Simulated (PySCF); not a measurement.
A geometry optimisation, step by step.

In(PH3)Et3, C6H18InP.
Bonds: In1–P2, In1–C6, In1–C13, In1–C20, C6–C7, C13–C14, C20–C21. Hydrogens: H3, H4, H5 on P2; H8, H9 on C6; H10, H11, H12 on C7; H15, H16 on C13; H17, H18, H19 on C14; H22, H23 on C20; H24, H25, H26 on C21.

Computed by this run: PBE0-D3(BJ)/def2-SVP geometry optimisation, gas phase, def2 core potentials past Kr in PySCF; density fitting, grid level 1; the optimiser is geomeTRIC in internal coordinates, started from a GFN2-xTB structure with every atom displaced at random (about 0.03 Å). 6 of its 9 geometries are shown. The frame can shift and turn from step to step; on so coarse a grid that alone can change the energy by a few meV, and forces under 0.02 eV/Å are noise.

Step 0: E = -20957.9580 eV, largest atomic force 4.566 eV/Å
```
atom  x, y, z in Å  |  force x, y, z in eV/Å
In1     0.061   -0.136   -0.934   -1.210   1.085   0.029
P2     -0.003    0.010    2.012    1.117   1.091  -0.168
H3     -1.023    0.705    2.689   -0.165   0.267   0.115
H4      1.145    0.567    2.759   -0.882  -0.290  -0.552
H5     -0.100   -1.121    2.785   -0.074  -1.052   0.564
C6      2.262    0.027   -0.926   -0.387  -0.571   2.854
C7      2.852   -1.159   -0.106   -2.476   1.202   0.880
H8      2.605    0.977   -0.469   -0.391  -0.075  -0.028
H9      2.693    0.017   -1.867    0.856  -0.029  -2.637
H10     3.900   -1.093    0.038    1.546   0.088   0.198
H11     2.353   -1.175    0.922    0.697  -0.125  -0.904
H12     2.608   -2.101   -0.568   -0.068  -0.792  -0.344
C13    -1.246    1.926   -0.955    3.411  -1.361   2.712
C14    -0.380    2.971   -0.206    0.736  -0.822  -1.337
H15    -2.103    1.687   -0.373   -1.360  -0.254   0.362
H16    -1.438    2.272   -1.906   -0.877   0.671  -2.597
H17    -0.883    3.927   -0.112   -0.306   0.619   0.213
H18    -0.053    2.639    0.786   -0.058  -0.010   0.252
H19     0.567    3.158   -0.791   -0.635  -0.023   0.483
C20    -1.218   -2.002   -0.797    3.171  -1.634  -1.534
C21    -2.517   -1.772   -0.132    0.888   1.007   1.473
H22    -0.510   -2.784   -0.261   -1.449   1.312  -0.682
H23    -1.299   -2.437   -1.856   -0.088   0.540   1.125
H24    -3.031   -2.694    0.049   -0.857  -0.848   0.151
H25    -2.251   -1.336    0.882   -0.822  -0.167  -0.676
H26    -3.133   -1.067   -0.693   -0.318   0.171   0.048
```

Step 2: E = -20958.9627 eV, largest atomic force 0.400 eV/Å
```
atom  x, y, z in Å  |  force x, y, z in eV/Å
In1     0.036   -0.080   -0.865   -0.198   0.075   0.135
P2     -0.028    0.040    2.076   -0.021  -0.091   0.004
H3     -1.051    0.761    2.752    0.005  -0.009  -0.018
H4      1.059    0.594    2.801    0.040   0.032   0.034
H5     -0.136   -1.152    2.849    0.002   0.057  -0.042
C6      2.225    0.014   -0.893    0.133  -0.244  -0.055
C7      2.874   -1.146   -0.138    0.027   0.070  -0.120
H8      2.521    0.979   -0.450   -0.038   0.036  -0.001
H9      2.593    0.035   -1.936   -0.092   0.022   0.088
H10     3.974   -1.049   -0.076   -0.041  -0.041  -0.017
H11     2.507   -1.224    0.898   -0.013   0.013   0.081
H12     2.654   -2.116   -0.615    0.036   0.030   0.010
C13    -1.116    1.796   -0.914    0.374   0.028   0.139
C14    -0.342    2.920   -0.227   -0.156   0.100  -0.072
H15    -2.056    1.578   -0.380   -0.084   0.115  -0.153
H16    -1.353    2.079   -1.953   -0.137  -0.060   0.062
H17    -0.906    3.872   -0.180    0.008  -0.049   0.015
H18    -0.067    2.668    0.812   -0.015  -0.002   0.020
H19     0.603    3.141   -0.747    0.045  -0.002  -0.026
C20    -1.158   -1.926   -0.795    0.199   0.044  -0.117
C21    -2.512   -1.739   -0.129   -0.017  -0.062   0.004
H22    -0.556   -2.684   -0.275    0.045  -0.120   0.126
H23    -1.268   -2.307   -1.822   -0.092  -0.013  -0.090
H24    -3.077   -2.685   -0.032    0.001   0.052  -0.055
H25    -2.418   -1.335    0.893    0.016   0.033   0.052
H26    -3.146   -1.029   -0.682   -0.028  -0.012  -0.006
```

Step 3: E = -20958.9940 eV, largest atomic force 0.223 eV/Å
```
atom  x, y, z in Å  |  force x, y, z in eV/Å
In1     0.031   -0.071   -0.816   -0.120   0.114   0.150
P2     -0.022    0.032    2.117    0.008  -0.027  -0.011
H3     -1.044    0.755    2.792   -0.005  -0.014  -0.015
H4      1.065    0.584    2.848    0.011  -0.001   0.007
H5     -0.139   -1.164    2.881    0.005   0.037  -0.016
C6      2.223   -0.028   -0.875   -0.018   0.020  -0.144
C7      2.892   -1.186   -0.149    0.131  -0.064  -0.029
H8      2.525    0.941   -0.442    0.034   0.000   0.004
H9      2.545    0.004   -1.933   -0.029   0.000   0.106
H10     3.996   -1.100   -0.133   -0.067   0.003  -0.005
H11     2.571   -1.265    0.904   -0.016   0.011   0.015
H12     2.659   -2.156   -0.620   -0.021   0.027   0.025
C13    -1.097    1.826   -0.898   -0.007  -0.036  -0.082
C14    -0.367    2.994   -0.250   -0.018   0.069   0.070
H15    -2.066    1.645   -0.398    0.025  -0.001  -0.024
H16    -1.345    2.064   -1.949    0.037  -0.045   0.066
H17    -0.955    3.931   -0.252    0.006  -0.040  -0.033
H18    -0.119    2.794    0.809    0.012  -0.013  -0.024
H19     0.588    3.216   -0.754    0.020  -0.003  -0.007
C20    -1.136   -1.930   -0.793   -0.040  -0.032   0.001
C21    -2.502   -1.760   -0.139   -0.102  -0.031  -0.041
H22    -0.548   -2.706   -0.272    0.021   0.014  -0.026
H23    -1.256   -2.287   -1.829    0.028  -0.015  -0.016
H24    -3.073   -2.707   -0.089    0.040   0.035   0.009
H25    -2.434   -1.381    0.895    0.032  -0.014   0.020
H26    -3.134   -1.041   -0.686    0.033   0.004   0.000
```

Step 5: E = -20959.0055 eV, largest atomic force 0.102 eV/Å
```
atom  x, y, z in Å  |  force x, y, z in eV/Å
In1     0.011   -0.049   -0.754    0.029  -0.033   0.068
P2     -0.023    0.038    2.152    0.021   0.010  -0.015
H3     -1.051    0.754    2.824   -0.006   0.004  -0.003
H4      1.064    0.591    2.884   -0.005   0.004  -0.007
H5     -0.136   -1.157    2.911    0.000  -0.024   0.011
C6      2.205   -0.036   -0.863   -0.043   0.043   0.042
C7      2.884   -1.204   -0.160   -0.027  -0.005   0.019
H8      2.544    0.926   -0.442    0.008  -0.010  -0.005
H9      2.487   -0.010   -1.928    0.027  -0.006  -0.058
H10     3.986   -1.143   -0.194    0.027   0.003  -0.007
H11     2.607   -1.263    0.908    0.007   0.001  -0.004
H12     2.603   -2.172   -0.607   -0.015  -0.015  -0.001
C13    -1.082    1.849   -0.882   -0.092   0.022  -0.040
C14    -0.362    3.041   -0.264    0.028  -0.039   0.001
H15    -2.068    1.699   -0.409    0.012  -0.008   0.040
H16    -1.307    2.044   -1.944    0.043   0.014  -0.039
H17    -0.949    3.974   -0.326   -0.003   0.021  -0.001
H18    -0.139    2.881    0.805   -0.003   0.003   0.005
H19     0.606    3.237   -0.755   -0.009  -0.004   0.001
C20    -1.127   -1.929   -0.795   -0.061   0.039  -0.015
C21    -2.502   -1.805   -0.147    0.027   0.015  -0.005
H22    -0.529   -2.709   -0.297    0.034  -0.013   0.006
H23    -1.230   -2.252   -1.845    0.022   0.005  -0.001
H24    -3.060   -2.758   -0.141   -0.012  -0.022   0.002
H25    -2.437   -1.473    0.905   -0.008  -0.010  -0.004
H26    -3.134   -1.067   -0.666    0.000   0.006   0.009
```

Step 6: E = -20959.0081 eV, largest atomic force 0.064 eV/Å
```
atom  x, y, z in Å  |  force x, y, z in eV/Å
In1     0.003   -0.037   -0.725    0.021   0.002   0.009
P2     -0.020    0.044    2.165    0.010   0.000   0.004
H3     -1.052    0.755    2.836   -0.001   0.003  -0.001
H4      1.065    0.602    2.895   -0.006   0.006  -0.006
H5     -0.127   -1.152    2.924    0.001  -0.013   0.004
C6      2.194   -0.037   -0.859    0.005   0.007   0.056
C7      2.868   -1.212   -0.161   -0.059   0.020   0.013
H8      2.555    0.921   -0.447   -0.007  -0.001  -0.005
H9      2.462   -0.020   -1.928    0.017  -0.004  -0.051
H10     3.970   -1.170   -0.221    0.029  -0.009  -0.006
H11     2.614   -1.256    0.913    0.013   0.001  -0.002
H12     2.558   -2.178   -0.591    0.002  -0.011  -0.004
C13    -1.084    1.865   -0.879   -0.046   0.001  -0.009
C14    -0.359    3.058   -0.270    0.027  -0.048  -0.016
H15    -2.075    1.727   -0.414    0.003  -0.004   0.018
H16    -1.288    2.045   -1.948    0.012   0.013  -0.034
H17    -0.936    3.996   -0.354   -0.002   0.021   0.011
H18    -0.150    2.911    0.805   -0.009   0.011   0.012
H19     0.616    3.235   -0.752   -0.003   0.003   0.002
C20    -1.121   -1.923   -0.796   -0.004   0.001   0.010
C21    -2.498   -1.832   -0.150    0.051  -0.005   0.007
H22    -0.509   -2.704   -0.313   -0.009   0.011  -0.005
H23    -1.211   -2.227   -1.853   -0.003   0.006   0.003
H24    -3.045   -2.791   -0.170   -0.020  -0.012  -0.009
H25    -2.437   -1.530    0.911   -0.011  -0.002  -0.003
H26    -3.136   -1.085   -0.649   -0.012   0.002   0.003
```

Step 8: E = -20959.0093 eV, largest atomic force 0.026 eV/Å
```
atom  x, y, z in Å  |  force x, y, z in eV/Å
In1    -0.002   -0.027   -0.713   -0.009   0.011  -0.022
P2     -0.013    0.055    2.171   -0.004  -0.003   0.004
H3     -1.049    0.760    2.841    0.000  -0.003   0.002
H4      1.070    0.624    2.893    0.001   0.003   0.000
H5     -0.109   -1.142    2.931    0.003   0.003  -0.001
C6      2.188   -0.036   -0.860    0.013  -0.009  -0.004
C7      2.853   -1.213   -0.156   -0.003   0.004  -0.001
H8      2.563    0.921   -0.461   -0.005   0.003   0.000
H9      2.449   -0.035   -1.933   -0.003  -0.002   0.010
H10     3.955   -1.194   -0.235   -0.003  -0.003  -0.002
H11     2.618   -1.237    0.923    0.003   0.003   0.002
H12     2.519   -2.180   -0.567    0.001   0.001   0.002
C13    -1.088    1.876   -0.885    0.013  -0.002  -0.002
C14    -0.357    3.062   -0.268   -0.002   0.000   0.002
H15    -2.084    1.746   -0.427   -0.001  -0.001  -0.007
H16    -1.274    2.056   -1.958   -0.005   0.003   0.008
H17    -0.919    4.009   -0.361    0.001  -0.001   0.000
H18    -0.167    2.916    0.811   -0.003   0.001   0.001
H19     0.627    3.226   -0.736    0.002   0.000   0.001
C20    -1.116   -1.917   -0.797    0.013  -0.006   0.011
C21    -2.494   -1.856   -0.149   -0.001  -0.005   0.004
H22    -0.496   -2.699   -0.328   -0.002  -0.001  -0.002
H23    -1.203   -2.204   -1.860   -0.007   0.000  -0.002
H24    -3.033   -2.819   -0.196   -0.001   0.004  -0.004
H25    -2.437   -1.582    0.919    0.001  -0.001   0.001
H26    -3.141   -1.102   -0.628   -0.001   0.001   0.000
```

**Question.** Summarise the path.

**Answer.** The energy falls by 101.43 kJ/mol from step 0 to step 8; nine tenths of that is first reached at step 2. It falls at every step. The largest force goes from 4.566 to 0.026 eV/Å. Among the bonds In1–C13 changes most, from 2.441 to 2.197 Å; the atoms move by 0.197 Å rms after alignment.

What follows is the cost of the whole optimisation. Hardware: an Arm Neoverse V1 with one thread, no GPU, shared host with 32 logical CPUs at a one-minute load of 28. Cost: 5.5 min wall, 1.1 GiB resident at most.
